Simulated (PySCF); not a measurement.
# Electronic absorption of C5H12OP2

C5H12OP2.
Numbering: `[CH3:1][C:2](=[O:3])[CH2:4][P:5]([CH3:6])[CH2:7][PH2:8]` (hydrogens: H9, H10, H11 on C1; H12, H13 on C4; H14, H15, H16 on C6; H17, H18 on C7; H19, H20 on P8)

Computed with TDDFT B3LYP/def2-SVPD, vertical, gas phase, core orbitals frozen in the response in PySCF. One conformer (not necessarily the lowest) at the PBE0-D3(BJ)/def2-SVP geometry, without solvent, vibrations or thermal averaging. Torsions of this conformer, `[CH3:1][C:2](=[O:3])[CH2:4][P:5]([CH3:6])[CH2:7][PH2:8]`: C1–C2–C4–P5 -154°, C2–C4–P5–C6 167°, C4–P5–C7–P8 60°, H–P8–C7–P5 64°, H–P8–C7–P5 159°.

Task: What does the calculation give for the low-lying excited states?

Result: 

| state | E (eV) | ν̃ (cm⁻¹) | f | \|μ\| (D) | main configurations (H = HOMO, L = LUMO) |
| --- | --- | --- | --- | --- | --- |
| S1 | 4.46 | 35960 | 0.0008 | 0.22 | H-2→L (69%), H-1→L (17%), H→L (13%) |
| S2 | 4.68 | 37710 | 0.0073 | 0.64 | H→L (87%), H-2→L (9%) |
| S3 | 5.10 | 41110 | 0.012 | 0.79 | H-1→L (79%), H-2→L (20%) |
| S4 | 5.82 | 46940 | 0.0078 | 0.60 | H→L+1 (92%) |
| S5 | 6.02 | 48580 | 0.052 | 1.51 | H→L+2 (87%) |
| S6 | 6.10 | 49230 | 0.053 | 1.52 | H-1→L+1 (65%), H-1→L+2 (18%) |
| S7 | 6.21 | 50080 | 0.077 | 1.80 | H→L+3 (94%) |
| S8 | 6.26 | 50490 | 0.035 | 1.22 | H-1→L+2 (71%), H-1→L+1 (18%) |
| S9 | 6.51 | 52540 | 0.016 | 0.81 | H-1→L+3 (71%), H-2→L+1 (13%) |
| S10 | 6.54 | 52780 | 0.021 | 0.92 | H-2→L+1 (74%), H-1→L+3 (14%) |

Triplets (Tamm–Dancoff): T1 3.93 eV, H-2→L (83%), H-1→L (13%); T2 4.56 eV, H→L (95%); T3 4.96 eV, H-1→L (81%), H-2→L (13%); T4 5.26 eV, H→L+2 (59%), H→L+4 (9%).

The lowest singlet comes at 278 nm (430 kJ/mol) in the ultraviolet; it is very weak; its leading configuration is HOMO-2→LUMO (69%). The most intense listed level is S7 at 6.21 eV (200 nm, f = 0.077), 1.75 eV above S1. Löwdin shares by element: HOMO phosphorus 60% or more, carbon 29% or more; LUMO carbon 52% or more, oxygen 32% (atoms not listed hold the other 16%). Weighted by f, the mean energy of these states is 6.10 eV. Of the 10 states listed, 7 reach f = 0.01 and none stays under 0.0005. The oscillator strengths of these states sum to 0.283; summed over the whole spectrum of an exact calculation they would give the number of electrons, 80 (Thomas–Reiche–Kuhn). The vertical ionisation energy (ΔSCF) is 8.41 eV, 1.86 eV above S10. The window holds the lowest 10 singlets.

Time and hardware: a run of the TDDFT B3LYP/def2-SVPD calculation behind this (20 atoms in its input) took 7.2 min of wall time on one thread of Arm Neoverse V1, with a peak memory of 1.1 GiB. The host was shared with other jobs.
